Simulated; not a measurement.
`[NH2][GaH][SeH]` + `C1=NCO1` → `[SeH]C1=NCO1` + `[NH2][GaH2]`  (formal exchange of groups at the Se–Ga bond)

Isolated molecules relaxed with PBE0-D4/def2-TZVP; ΔE leaves out vibrations. CBS: MP2 limit from def2 TZ/QZ plus the TZ coupled-cluster correction, frozen cores. DFT in def2-TZVPP. B3LYP here is the variant with VWN-RPA as its local correlation; programs differ in this. For Ga, Se outer-core shells are correlated without core-valence functions, which leaves a few kJ/mol of doubt a bond. Scalar relativity is left out up to krypton. One conformer a species, not always the lowest.

`[NH2][GaH][SeH]`:

Z-matrix (Å, degrees):
```
N
Ga 1 1.809
H 1 1.005 2 123.5
H 1 1.005 2 124.2 3 -179.7
Se 2 2.330 1 115.0 3 -179.9
H 2 1.554 1 121.8 3 0.0
H 5 1.467 2 92.2 1 -179.2
```

`C1=NCO1`:

Cartesian coordinates in Å:
```
C 0.505 -0.842 0.333
N -0.627 -0.429 0.757
C -0.432 0.638 -0.219
O 0.857 0.059 -0.616
H 1.128 -1.692 0.593
H -0.296 1.633 0.206
H -1.134 0.633 -1.054
```

`[SeH]C1=NCO1`:

```xyz
8

Se    0.698    1.814    1.503
C     0.368    0.397    0.309
N     1.155   -0.329   -0.393
C    -0.081   -0.968   -0.829
O    -0.874   -0.070    0.022
H    -0.734    1.979    1.779
H    -0.201   -2.004   -0.510
H    -0.330   -0.820   -1.881
```

`[NH2][GaH2]`:

Z-matrix (Å, degrees):
```
N
Ga 1 1.813
H 1 1.006 2 124.1
H 1 1.006 2 124.0 3 -180.0
H 2 1.561 1 116.7 3 -180.0
H 2 1.561 1 116.7 3 0.0
```

**Question.** Is it downhill or uphill in electronic energy at CCSD(T)/CBS, and by how much? (An estimate is asked.)

**Answer.** The calculation gave: Uphill: ΔE = +142.5 kJ/mol.

**Question.** What do these levels give: PBE0-D4, B3LYP-D4, ωB97M-V, B2PLYP, PBE0, B3LYP, SCS-MP2/def2-TZVPP, CCSD/def2-TZVPP, CCSD(T)/def2-TZVPP, SCS-MP2/def2-QZVPP, HF/CBS(def2), MP2/CBS(def2)? (Best estimate.)

**Answer.** Computed: PBE0-D4 137.2, B3LYP-D4 134.2, ωB97M-V 136.5, B2PLYP 137.2, PBE0 138.1, B3LYP 136.0, SCS-MP2/def2-TZVPP 136.6, CCSD/def2-TZVPP 141.8, CCSD(T)/def2-TZVPP 138.4, SCS-MP2/def2-QZVPP 138.3, HF/CBS(def2) 153.8, MP2/CBS(def2) 141.1 kJ/mol.

Largest T1 diagnostic among the species: 0.015.

From PBE to PBE0 (25 % exact exchange), in def2-TZVPP and without D4, ΔE moves by +8.4 kJ/mol. In def2-TZVPP, CCSD(T) changes the Hartree–Fock value by −16.8 kJ/mol (the triples alone add −3.4 kJ/mol) and MP2 changes it by −18.2 kJ/mol.

Wall-clock times of runs on species here (6 to 8 atoms): PBE0-D4/def2-TZVPP single point (4 runs), 0.45 to 3.6 s each on 2 to 4 threads; B97M-V/def2-TZVPP single point (3 runs), 1 to 9.5 s each on 2 to 4 threads; wB97M-V/def2-TZVPP single point (4 runs), 1.4 to 13 s each on 2 to 4 threads; PBE0-D4/def2-TZVP relaxation (4 runs), 2.3 to 25 s each on 2 to 4 threads; CCSD(T)/def2-QZVPP single point, 34 s on 4 threads; CCSD(T)/def2-TZVPP single point (4 runs), 2.7 s to 2.2 min each on 2 to 4 threads. They ran on various AMD EPYC and Arm Neoverse processors. The hosts were shared, and the program was a development build.
